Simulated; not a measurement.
Re+, configuration [Xe] 4f14 5d5 6s1. All-electron calculation, non-relativistic Kohn-Sham, LDA (Slater exchange, Perdew-Wang correlation), spin-polarised, spherical densities, point nucleus; open shells are filled with parallel spins first (spin-orbit coupling, left out, can overturn this in heavy ions); relativity is left out, which matters for an element this heavy. Program: a radial shooting solver on a logarithmic mesh with Libxc functionals.

Normalised radial functions P(r) = r R(r), r in bohr:

| r | 5d up | 6s down |
|---|---|---|
| 0.0006698 | 0.0000 | 0.0083 |
| 0.0009077 | 0.0000 | 0.0110 |
| 0.00124 | 0.0000 | 0.0147 |
| 0.001681 | 0.0000 | 0.0192 |
| 0.002296 | 0.0000 | 0.0250 |
| 0.003112 | 0.0001 | 0.0317 |
| 0.004217 | 0.0002 | 0.0393 |
| 0.005761 | 0.0005 | 0.0471 |
| 0.007808 | 0.0011 | 0.0532 |
| 0.01058 | 0.0025 | 0.0550 |
| 0.01446 | 0.0058 | 0.0484 |
| 0.01959 | 0.0127 | 0.0294 |
| 0.02677 | 0.0273 | -0.0053 |
| 0.03628 | 0.0540 | -0.0487 |
| 0.04916 | 0.0985 | -0.0841 |
| 0.06717 | 0.1627 | -0.0813 |
| 0.09103 | 0.2254 | -0.0180 |
| 0.1234 | 0.2423 | 0.0812 |
| 0.1685 | 0.1473 | 0.1274 |
| 0.2284 | -0.0710 | 0.0338 |
| 0.3121 | -0.3104 | -0.1387 |
| 0.4229 | -0.3535 | -0.1695 |
| 0.5732 | -0.1009 | 0.0302 |
| 0.783 | 0.3407 | 0.2672 |
| 1.061 | 0.6986 | 0.2421 |
| 1.45 | 0.8104 | -0.0828 |
| 1.965 | 0.6796 | -0.4511 |
| 2.663 | 0.4369 | -0.6271 |
| 3.638 | 0.2050 | -0.5431 |
| 4.93 | 0.0669 | -0.3156 |
| 6.682 | 0.0131 | -0.1154 |
| 9.129 | 0.0012 | -0.0224 |

5d up: eigenvalue -15.299 eV, 2 radial nodes at r = 0.210, 0.619 bohr, <r> = 1.79 bohr, 90 % of the charge inside 2.79 bohr. 6s down (empty): eigenvalue -9.668 eV, 5 radial nodes at r = 0.0257, 0.0965, 0.243, 0.554, 1.36 bohr, <r> = 3.27 bohr, 90 % of the charge inside 4.82 bohr.

Time and hardware: the calculation behind this took 0.4 s (wall time) on one thread (processor not recorded).
